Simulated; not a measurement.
The same path of C2H6AlF + H2 (12 atoms, charge 0, multiplicity 1) was run 3 times with different band settings.

All numbers below come from an electronic-structure code, RKS PBE0-D4/6-31G*.

Relaxed end points:

```xyz
12
Properties=species:S:1:pos:R:3
Al 0.002 -0.263 -0.065
F -0.003 -0.717 1.540
C 1.747 -0.069 -0.918
H 2.173 -1.051 -1.164
H 1.694 0.503 -1.852
H 2.467 0.427 -0.256
C -1.744 -0.058 -0.917
H -2.355 -0.961 -0.794
H -2.310 0.764 -0.461
H -1.666 0.149 -1.991
H 0.081 2.359 0.697
H 0.061 2.001 1.351
```

```xyz
12
Properties=species:S:1:pos:R:3
Al 0.004 -0.240 -0.033
F 0.004 -0.662 1.582
C 1.746 -0.111 -0.904
H 2.161 -1.108 -1.101
H 1.694 0.414 -1.866
H 2.474 0.412 -0.272
C -1.741 -0.033 -0.885
H -2.192 -1.011 -1.095
H -2.444 0.504 -0.238
H -1.678 0.506 -1.837
H 0.060 2.358 0.568
H 0.058 2.054 1.250
```

Common settings: climbing image yes; spring 5.0 eV/Å²; optimiser quadratic models (default); start path through a guess of the saddle point; iteration limit 60; end points relaxed.

| run | movable images | force threshold |
| --- | --- | --- |
| 1 | 5 | 0.05 eV/Å |
| 2 | 5 | 0.2 eV/Å |
| 3 | 3 | 0.05 eV/Å |

(1) What does each run give, and how far can it be trusted?

Answers

(1) Run 1: converged after 16 iterations, highest image 0.000 eV above the first end. The highest image is an end point: on this band no image between the ends rises above it.
Run 2: converged after 8 iterations, highest image 0.018 eV above the first end. The threshold of 0.2 eV/Å is loose, so the images may lie well off the minimum-energy path. The order of the point at the top wasn't checked.
Run 3: converged after 18 iterations, highest image 0.000 eV above the first end. The highest image is an end point: on this band no image between the ends rises above it. So few images can step over the top or miss a turn of the path.

Wall time of the runs: PBE0-D4/6-31G* relaxation (2 runs, 12 atoms), 35 to 54 s each; PBE0-D4/6-31G* vibrational analysis, 1.7 min; PBE0-D4/6-31G* path search (3 runs, 12 atoms), 86 s to 2.6 min each. They ran on one thread of Intel Xeon 6975P-C (Granite Rapids). Launch command: `dft run input.yaml --threads 1 --pin off --max-ram 2048MiB --backend cpu --events-out ev --progress --plain --runs-dir out`. This isn't a like-for-like benchmark. The hosts were shared, and the program was a development build.
